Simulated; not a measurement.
Program: an electronic-structure code.

input.yaml

```yaml
crystal:
  lattice:
    - [7.398, 0.0, 0.0]
    - [-3.699, 6.406856, 0.0]
    - [0.0, 0.0, 12.0]
  atoms:
    - { symbol: C, position: [0.00544719, 0.00385654, 0.08367871] }
    - { symbol: C, position: [0.22348525, 0.11494933, 0.07862428] }
    - { symbol: C, position: [0.00500887, 0.34377576, 0.1081292] }
    - { symbol: C, position: [0.22919957, 0.4515013, 0.08407255] }
    - { symbol: C, position: [0.00185015, 0.67217624, 0.0779529] }
    - { symbol: C, position: [0.22480584, 0.78340755, 0.07846173] }
    - { symbol: C, position: [0.334951, 0.0036979, 0.07593998] }
    - { symbol: C, position: [0.5576626, 0.11494393, 0.07861031] }
    - { symbol: C, position: [0.3363702, 0.34087309, 0.07818799] }
    - { symbol: C, position: [0.55904031, 0.45185952, 0.07511474] }
    - { symbol: C, position: [0.33653959, 0.67218943, 0.07794304] }
    - { symbol: C, position: [0.55710385, 0.78312213, 0.07750803] }
    - { symbol: C, position: [0.66461731, 0.00385893, 0.08364967] }
    - { symbol: C, position: [0.8885758, 0.11095353, 0.10680967] }
    - { symbol: C, position: [0.67071759, 0.34087507, 0.0781883] }
    - { symbol: C, position: [0.88851375, 0.45148909, 0.08407879] }
    - { symbol: C, position: [0.66917099, 0.67213335, 0.07760769] }
    - { symbol: C, position: [0.89222631, 0.78311424, 0.07752977] }
    - { symbol: P, position: [-0.05556756, 0.22255786, 0.25791204], spin: 0.27 }
magnetization:
  spin_polarized: true
basis:
  ecutwfc: 420.0
kpoints:
  mp_grid: { grid: [2, 2, 1] }
hamiltonian:
  xc: pbe
  dispersion: d3bj
scf:
  occupations: { method: gaussian, width: 0.02 }
  lower_state_search: "off"
  max_iter: 81
neb:
  images: 5
  f_tol: 0.05
  initial_path: linear
  max_iterations: 8
  spring: { min: 2.0, max: 10.0 }
  final_atoms:
    - { symbol: P, position: [0.27776577, 0.55589119, 0.25791204] }
    - { symbol: C, position: [0.89237364, 0.78519285, 0.07511474] }
    - { symbol: C, position: [0.66970353, 0.67420642, 0.07818799] }
    - { symbol: C, position: [0.89099593, 0.44827726, 0.07861031] }
    - { symbol: C, position: [0.66828433, 0.33703123, 0.07593998] }
    - { symbol: C, position: [0.89043718, 0.11645546, 0.07750803] }
    - { symbol: C, position: [0.66987292, 0.00552276, 0.07794304] }
    - { symbol: C, position: [0.5625329, 0.78483463, 0.08407255] }
    - { symbol: C, position: [0.3383422, 0.67710909, 0.1081292] }
    - { symbol: C, position: [0.55681858, 0.44828266, 0.07862428] }
    - { symbol: C, position: [0.33878052, 0.33718987, 0.08367871] }
    - { symbol: C, position: [0.55813917, 0.11674088, 0.07846173] }
    - { symbol: C, position: [0.33518348, 0.00550957, 0.0779529] }
    - { symbol: C, position: [0.22184708, 0.78482242, 0.08407879] }
    - { symbol: C, position: [0.00405092, 0.6742084, 0.0781883] }
    - { symbol: C, position: [0.22190913, 0.44428686, 0.10680967] }
    - { symbol: C, position: [-0.00204936, 0.33719226, 0.08364967] }
    - { symbol: C, position: [0.22555964, 0.11644757, 0.07752977] }
    - { symbol: C, position: [0.00250432, 0.00546668, 0.07760769] }
  order_check: true
```

Launched with:

```bash
$ dft run input.yaml --threads 2 --pin off --max-ram 5120MiB --backend cpu --events-out ev --progress --plain --runs-dir out
```

Q: What does the program answer?

A: The input was rejected before any iteration.

```
Error: 2 input errors — fix all and re-run
  1. invalid value for `neb.final_atoms`: atom 0 is P but atom 0 of crystal.atoms is C — the final endpoint must list the same atoms in the same order
  2. invalid value for `neb.final_atoms`: atom 18 is C but atom 18 of crystal.atoms is P — the final endpoint must list the same atoms in the same order
```

Run time: the PBE-D3(BJ) path search behind this (19 atoms in its input) lasted 0.03 s of wall time on 2 threads of Arm Neoverse N1. The host was shared with other jobs. The program was a development build.
